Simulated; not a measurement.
The numbers below are computed, except where a source is named.
Exchange energies: the exact (Fock) value of the Kohn-Sham orbitals and density-functional approximations, as 100 (|E| - |E exact|)/|E exact|, negative where the magnitude is too small. Species: Li2+ 1s1; Tc [Kr] 4d5 5s2; Cd2+ [Kr] 4d10; Zr4+ [Kr]; Ca [Ar] 4s2. Code: a radial shooting solver on a logarithmic mesh with Libxc functionals. Model: non-relativistic Kohn-Sham, exchange-only B88, spin-polarised, spherical densities, point nucleus. Every spin shell is full or empty, so the densities are truly spherical. Functionals are evaluated on that one density, not self-consistently.

| functional | Li2+ | Tc | Cd2+ | Zr4+ | Ca |
|---|---|---|---|---|---|
| exact (hartree) | -0.932651 | -124.256 | -148.446 | -109.423 | -35.1725 |
| LDA | -14.17 | -5.14 | -4.95 | -5.39 | -7.36 |
| PBEsol | -6.23 | -2.36 | -2.31 | -2.49 | -3.25 |
| RPBE | -0.27 | -0.18 | -0.24 | -0.22 | -0.01 |
| PW91 | -1.66 | +0.03 | -0.02 | -0.03 | -0.05 |
| B86b | -1.01 | +0.05 | -0.01 | 0.00 | +0.11 |
| G96 | -0.31 | +0.36 | +0.34 | +0.31 | +0.13 |
| EV93 | +3.87 | -0.16 | -0.27 | -0.14 | +0.90 |
| TPSS | +0.07 | -0.19 | -0.27 | -0.19 | +0.18 |
| revTPSS | +0.06 | -0.86 | -0.91 | -0.87 | -0.54 |
| SCAN | +0.07 | +0.22 | +0.17 | +0.22 | +0.28 |
| TASK | +0.07 | -2.33 | -2.25 | -2.35 | -3.07 |
| MVS | +0.08 | +0.05 | +0.08 | +0.03 | -0.21 |

Timing: 5 timed runs behind this took 0.05 to 0.18 s of wall time each (median 0.15 s), on one thread (processor not recorded).
